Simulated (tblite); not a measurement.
C4H7GeP.
Bonds: P1–Ge2, Ge2–C3, C3–C4 (double), C4–C5, C5–C6 (double), Ge2–C6. Hydrogens: H7, H8 on P1; H9 on Ge2; H10 on C3; H11 on C4; H12 on C5; H13 on C6.

Computed with GFN2-xTB (tblite), gas phase: L-BFGS steps from a force-field or distance-geometry start until the largest atomic force falls under 0.01 eV/Å.

Step 12: E = -449.0383 eV
```
atom  x, y, z in Å  |  force x, y, z in eV/Å
P1      2.7374    0.1178   -0.4970    0.049   0.016  -0.085
Ge2     0.5473   -0.5096   -0.9011    0.023   0.017   0.013
C3     -0.3997   -1.0583    0.7232   -0.110  -0.027   0.085
C4     -1.3280   -0.1378    0.9996   -0.026   0.017   0.044
C5     -1.4814    0.9749    0.0731    0.019   0.020  -0.015
C6     -0.6768    1.0141   -0.9937   -0.067   0.047   0.010
H7      2.3387    0.7110    0.6929    0.029   0.038   0.022
H8      3.0189   -1.0822    0.1385    0.023  -0.050   0.018
H9      0.3858   -1.4812   -2.0518    0.046  -0.015  -0.037
H10    -0.2175   -1.9045    1.3652   -0.002  -0.004  -0.028
H11    -1.9714   -0.1720    1.8698    0.017  -0.036  -0.011
H12    -2.2345    1.7218    0.2859   -0.010   0.007  -0.021
H13    -0.7231    1.8066   -1.7221    0.008  -0.030   0.004
```

Step 13: E = -449.0398 eV
```
atom  x, y, z in Å  |  force x, y, z in eV/Å
P1      2.7393    0.1138   -0.4994    0.046   0.017  -0.078
Ge2     0.5473   -0.5112   -0.8977    0.026   0.043  -0.016
C3     -0.4024   -1.0586    0.7246   -0.128  -0.022   0.097
C4     -1.3281   -0.1356    1.0023   -0.058   0.016   0.025
C5     -1.4826    0.9767    0.0737    0.017   0.007   0.014
C6     -0.6776    1.0145   -0.9932   -0.083   0.052   0.023
H7      2.3441    0.7155    0.6881    0.039   0.017   0.018
H8      3.0246   -1.0860    0.1373    0.007  -0.023   0.021
H9      0.3969   -1.4793   -2.0545    0.031  -0.009  -0.019
H10    -0.2244   -1.9067    1.3651    0.007  -0.003  -0.024
H11    -1.9754   -0.1717    1.8708    0.047  -0.029  -0.033
H12    -2.2387    1.7222    0.2875    0.026  -0.015  -0.039
H13    -0.7275    1.8069   -1.7224    0.022  -0.051   0.012
```

**Question.** Estimate the geometry and energy of step 14. (The exact step hangs on the optimiser's Hessian estimate; all steps are aligned on step 13, rigid shifts and turns removed.)

**Answer.** E = -449.0412 eV, largest force 0.120 eV/Å
```
atom  x, y, z in Å  |  force x, y, z in eV/Å
P1      2.7425    0.1097   -0.5031    0.034   0.011  -0.043
Ge2     0.5476   -0.5121   -0.8941    0.010   0.058  -0.030
C3     -0.4073   -1.0591    0.7274   -0.103  -0.009   0.061
C4     -1.3293   -0.1328    1.0055   -0.073   0.002  -0.002
C5     -1.4839    0.9788    0.0750    0.004  -0.004   0.041
C6     -0.6796    1.0154   -0.9923   -0.065   0.030   0.029
H7      2.3508    0.7205    0.6829    0.056  -0.009  -0.002
H8      3.0309   -1.0902    0.1364   -0.011   0.016   0.014
H9      0.4097   -1.4774   -2.0577    0.015   0.003   0.006
H10    -0.2318   -1.9095    1.3649    0.009  -0.007  -0.011
H11    -1.9793   -0.1717    1.8716    0.047  -0.015  -0.025
H12    -2.2428    1.7223    0.2887    0.046  -0.021  -0.048
H13    -0.7319    1.8066   -1.7228    0.031  -0.056   0.010
```

The energy changes by -0.0014 eV. The first-order estimate −F·Δx gives -0.0020 eV and the mean of the old and new forces, exact on a quadratic surface, -0.0014 eV. The step makes an angle of 72° with the force vector and moves no atom by more than 0.013 Å.

What follows is the cost of the whole relaxation. On one thread, Intel Xeon at 2.50 GHz (x86_64), on a shared host, this took 0.83 s.
